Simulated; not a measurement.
All-electron atom: Sg2+ in [Rn] 5f14 6d3.5 7s0.5 (fractional occupations, a model configuration).

Method: scalar-relativistic Kohn-Sham, Wu-Cohen GGA, spin-polarised, spherical densities, point nucleus; open shells are filled with parallel spins first (spin-orbit coupling, left out, can overturn this in heavy ions); computed with a radial shooting solver on a logarithmic mesh with Libxc functionals.

Energy parts (hartree):
| part | energy |
|---|---|
| total | -40530.9442 |
| kinetic | 51900.4558 |
| electron-nucleus | -106432.5777 |
| Hartree | 14613.6626 |
| exchange-correlation | -612.4850 |

Orbitals (lengths in bohr, moments of r in powers of bohr; r(max) is where P^2 peaks; r(90%) holds 90 % of the orbital's charge):
| orbital | occ. | eigenvalue (hartree) | r(90%) | r(max) | <r^2> | <r> |
|---|---|---|---|---|---|---|
| 1s up | 1 | -6120.193 | 0.0204 | 0.006026 | 0.0001686 | 0.01081 |
| 1s down | 1 | -6120.193 | 0.0204 | 0.006026 | 0.0001686 | 0.01081 |
| 2s up | 1 | -1213.670 | 0.0716 | 0.03796 | 0.002473 | 0.04540 |
| 2s down | 1 | -1213.667 | 0.0716 | 0.03796 | 0.002473 | 0.04540 |
| 2p up | 3 | -941.3726 | 0.0734 | 0.03433 | 0.002455 | 0.04466 |
| 2p down | 3 | -941.3698 | 0.0734 | 0.03433 | 0.002455 | 0.04466 |
| 3s up | 1 | -320.2725 | 0.174 | 0.1090 | 0.01600 | 0.1180 |
| 3s down | 1 | -320.2716 | 0.174 | 0.1090 | 0.01600 | 0.1180 |
| 3p up | 3 | -247.0977 | 0.189 | 0.1161 | 0.01854 | 0.1263 |
| 3p down | 3 | -247.0968 | 0.189 | 0.1161 | 0.01854 | 0.1263 |
| 3d up | 5 | -198.2974 | 0.179 | 0.09577 | 0.01569 | 0.1159 |
| 3d down | 5 | -198.2955 | 0.179 | 0.09577 | 0.01569 | 0.1159 |
| 4s up | 1 | -88.80743 | 0.361 | 0.2418 | 0.07191 | 0.2524 |
| 4s down | 1 | -88.80503 | 0.361 | 0.2418 | 0.07191 | 0.2524 |
| 4p up | 3 | -65.12101 | 0.403 | 0.2667 | 0.08876 | 0.2796 |
| 4p down | 3 | -65.11878 | 0.403 | 0.2667 | 0.08875 | 0.2796 |
| 4d up | 5 | -46.52668 | 0.425 | 0.2692 | 0.09572 | 0.2887 |
| 4d down | 5 | -46.52405 | 0.425 | 0.2692 | 0.09572 | 0.2887 |
| 4f up | 7 | -28.47058 | 0.421 | 0.2283 | 0.08822 | 0.2762 |
| 4f down | 7 | -28.46815 | 0.421 | 0.2283 | 0.08822 | 0.2762 |
| 5s up | 1 | -22.02517 | 0.710 | 0.4862 | 0.2846 | 0.5045 |
| 5s down | 1 | -22.01963 | 0.710 | 0.4862 | 0.2846 | 0.5045 |
| 5p up | 3 | -14.29637 | 0.821 | 0.5516 | 0.3767 | 0.5794 |
| 5p down | 3 | -14.29146 | 0.821 | 0.5516 | 0.3767 | 0.5794 |
| 5d up | 5 | -7.72746 | 0.957 | 0.6104 | 0.4967 | 0.6618 |
| 5d down | 5 | -7.72221 | 0.957 | 0.6104 | 0.4962 | 0.6615 |
| 5f up | 7 | -1.72447 | 1.34 | 0.7037 | 0.8897 | 0.8653 |
| 5f down | 7 | -1.70831 | 1.32 | 0.7030 | 0.8716 | 0.8581 |
| 6s up | 1 | -3.99689 | 1.53 | 0.9958 | 1.301 | 1.080 |
| 6s down | 1 | -3.96648 | 1.52 | 0.9936 | 1.286 | 1.074 |
| 6p up | 3 | -2.13508 | 1.97 | 1.221 | 2.113 | 1.372 |
| 6p down | 3 | -2.07306 | 1.95 | 1.213 | 2.063 | 1.356 |
| 6d up | 3.5 | -0.75742 | 3.10 | 1.702 | 4.907 | 2.068 |
| 6d down | 0 | -0.65590 | 3.11 | 1.668 | 4.882 | 2.056 |
| 7s up | 0.5 | -0.82531 | 3.75 | 2.372 | 7.720 | 2.633 |
| 7s down | 0 | -0.71789 | 3.82 | 2.389 | 7.965 | 2.671 |
| 7p up | 0 | -0.49509 | 5.08 | 3.152 | 13.98 | 3.537 |

The highest occupied level is 6d up at -20.610 eV. The density falls to 0.001 e/bohr^3 at r = 3.98 bohr.

Cost: the run behind this took 0.34 s on one thread (processor not recorded).
